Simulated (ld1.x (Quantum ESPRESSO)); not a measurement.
# radium: excitation energies, all-electron against TM

ld1.x (Quantum ESPRESSO) 7.5 input, shortened:

```
&input
   title='Ra', zed=88., rel=1, dft='PW91', iswitch=3,
   config='[Rn] 6d0 7s2 7p0'
 /
 &inputp
   pseudotype=2, tm=.true., lloc=2,
   nlcc=.true., new_core_ps=.true., rcore=2.70
 /
3
7S  1  0   2.00   0.00  4.20  4.20  0.0
7P  2  1   0.00   0.00  3.90  3.90  0.0
6D  3  2   0.00   0.00  4.20  4.20  0.0
 &test
   configts(1)='6d0 7s2 7p0'
 /
```

Energies are relative to the spin-unpolarised reference configuration 6d0 7s2 7p0; without spin polarisation the order of configurations can differ from experiment. Not all tests gave a result: 1 of 7 tests not solved or not reliable. Left out of the table: 6d0 7s1 7p0 (solver errors, printed error -1.6 eV).

```csv
valence configuration,charge,ΔE all-electron (eV),error AE − PS (meV)
6d0 7s1.5 7p0,+0.5,2.187,-6.6
6d0 7s1 7p1,0,2.358,+0.5
6d1 7s0 7p0,+1,7.095,-35
6d0 7s0 7p1,+1,8.545,+230
```

Task: What are ΔE and the potential's error for 6d1 7s1 7p0?

Result: ΔE = 1.981 eV all-electron; the error (AE − PS) is -21 meV.

Task: What are ΔE and the potential's error for 6d0 7s0 7p2?

Result: ΔE = 4.840 eV all-electron; the error (AE − PS) is +56 meV.

Levels in the configuration 6d0 7s0 7p1:

```
level  all-electron (eV)  pseudo (eV)
   7p             -5.369       -5.086
```

Note: ghost state, extra bound levels that the all-electron valence spectrum of the same l lacks: s at -5.8 eV. A true bound ghost makes a file unfit for plane-wave use.

Run time: the run behind this took 1.9 s of wall time on one thread (processor not recorded).
